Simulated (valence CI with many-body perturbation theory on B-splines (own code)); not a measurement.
# Lv⁵¹⁺: calculated level list

Calculated by relativistic CI+MBPT: five valence electrons over a frozen Dirac-Fock core [Kr] 4d10 4f14, radial functions for each j: 9 s, 9 p, 8 d, 6 f, 3 g, 1 h, with the one-electron correlation potential Σ1 (screened to all orders), the two-electron term Σ2, the three-electron term Σ3, Breit, model QED; selected single and double excitations, second order for the rest, scaled by the run's own slope (own B-spline code, finite nucleus).

The last digits are not significant, and no measured levels were compared; by estimate large intervals hold to a few tenths of a per cent, small ones and those within an open d or f shell to about a per cent. The list stops below the first excitations out of the core. The start configuration was taken from a lighter ion of the sequence.

Levels 1 to 6 of 6, with energies above the lowest level, (5s^2 5p1/2^2 5p3/2) J=3/2. "Leading %" is the weight of the configuration and term that name the level; weights of strongly mixed levels are sums over their largest components and can fall short, so below about 35 % the name and the second component can differ from the true leading terms, or belong to a minority configuration. In the jj column 3d3/2^4 stands for four electrons in 3d with j = 3/2.

```json
{"No.": "1", "Configuration": "5s²5p³", "Term": "²P°", "J": "3/2", "E (cm⁻¹)": "0", "Leading %": "49", "Second component": "28 % 5s²5p³ ²D°", "Leading jj": "5s^2 5p1/2^2 5p3/2 (100 %)"}
{"No.": "2", "Configuration": "5s²5p²5d", "Term": "²D", "J": "3/2", "E (cm⁻¹)": "1479600", "Leading %": "43", "Second component": "32 % 5s²5p²5d ⁴F", "Leading jj": "5s^2 5p1/2^2 5d3/2 (100 %)"}
{"No.": "3", "Configuration": "5s²5p²5d", "Term": "²D", "J": "5/2", "E (cm⁻¹)": "1979700", "Leading %": "36", "Second component": "18 % 5s²5p²5d ⁴D", "Leading jj": "5s^2 5p1/2^2 5d5/2 (100 %)"}
{"No.": "4", "Configuration": "5s²5p³", "Term": "⁴S°", "J": "3/2", "E (cm⁻¹)": "2724700", "Leading %": "55", "Second component": "44 % 5s²5p³ ²D°", "Leading jj": "5s^2 5p1/2 5p3/2^2 (100 %)"}
{"No.": "5", "Configuration": "5s²5p³", "Term": "²D°", "J": "5/2", "E (cm⁻¹)": "2760300", "Leading %": "100", "Second component": "", "Leading jj": "5s^2 5p1/2 5p3/2^2 (100 %)"}
{"No.": "6", "Configuration": "5s²5p³", "Term": "²P°", "J": "1/2", "E (cm⁻¹)": "2813700", "Leading %": "100", "Second component": "", "Leading jj": "5s^2 5p1/2 5p3/2^2 (100 %)"}
```

The ionisation energy to 5s²5p² ³P0 of the next ion comes out as 2273.4 eV. All 6 levels together are meant to be complete up to 3287100 cm⁻¹.

The run behind this took 90 s of wall time on one thread of AMD EPYC 7R43 (Zen 3). The host was shared, so the time is rough.
